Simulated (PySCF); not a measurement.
**[Cu(NCH)6]2+: polar angle and twist as a parameter**

[Cu(NCH)6]2+ holds Cu(II), d9, at total charge +2. The structure is a model geometry with rigid ligands and bond lengths from ionic radii, not a minimum; coordination octahedral, point group Oh, metal–donor distances 2.15 Å.

```
19

Cu    0.0000    0.0000    0.0000
N     1.5203   -0.8777    1.2413
C     2.3335   -1.3472    1.9053
H     3.0971   -1.7881    2.5288
N     0.0000    1.7555    1.2413
C     0.0000    2.6944    1.9053
H     0.0000    3.5763    2.5288
N    -1.5203   -0.8777    1.2413
C    -2.3335   -1.3472    1.9053
H    -3.0971   -1.7881    2.5288
N     1.5203    0.8777   -1.2413
C     2.3335    1.3472   -1.9053
H     3.0971    1.7881   -2.5288
N    -1.5203    0.8777   -1.2413
C    -2.3335    1.3472   -1.9053
H    -3.0971    1.7881   -2.5288
N     0.0000   -1.7555   -1.2413
C     0.0000   -2.6944   -1.9053
H     0.0000   -3.5763   -2.5288
```

Method (PySCF 2.14, density fitting): CASSCF(9,5) with orbitals averaged over all microstates of the shell, strongly contracted NEVPT2 on the averaged canonical orbitals; basis x2c-TZVPall on the metal, x2c-SVPall elsewhere; spin-free X2C; gas phase; spin-orbit coupling by state interaction with the mean-field operator over all roots.

The two triangles of donors are moved: first the angle of each bond to the threefold axis z, then the twist between the triangles (60° antiprism, 0° prism).

```csv
polar angle and twist,group,ground,next state (NEVPT2) / cm⁻¹,orbital energies above the lowest (NEVPT2 fit) / cm⁻¹,μeff(300 K) / μB
"54.7°, 60.0°",Oh,2Eg,2T2g 7840,0 0 0 7840 7840,2.12
"50.0°, 60.0°",D3d,2Eg,2A1g 7564,0 0 431 7995 7995,2.14
"59.0°, 60.0°",D3d,2Eg,2Eg 7770,0 273 273 8043 8043,2.15
"54.7°, 45.0°",D3,2E,2E 7482,0 145 145 7627 7627,2.13
"52.0°, 30.0°",D3,2E,2E 6680,0 297 297 6977 6977,2.22
"50.0°, 15.0°",D3,2E,2E 5821,0 528 528 6349 6349,2.33
"49.1°, 0.0°",D3h,2E'',2E' 5467,0 618 618 6086 6086,2.39
```

At 54.7°, 60.0°, 50.0°, 60.0°, 59.0°, 60.0°, 54.7°, 45.0°, 52.0°, 30.0°, 50.0°, 15.0°, 49.1°, 0.0° the ground state is orbitally degenerate, so the regular structure would distort there (Jahn–Teller).

NEVPT2 lifts 2T2g from 5727 to 7840 cm⁻¹; on the d shell alone such lifts tend to overshoot.

Time and hardware: 7 timed runs behind this (inputs of 19 atoms) took 30 to 35 s of wall time each (median 32 s), on one thread of Arm Neoverse V2. The hosts were shared with other jobs, which can slow a run.
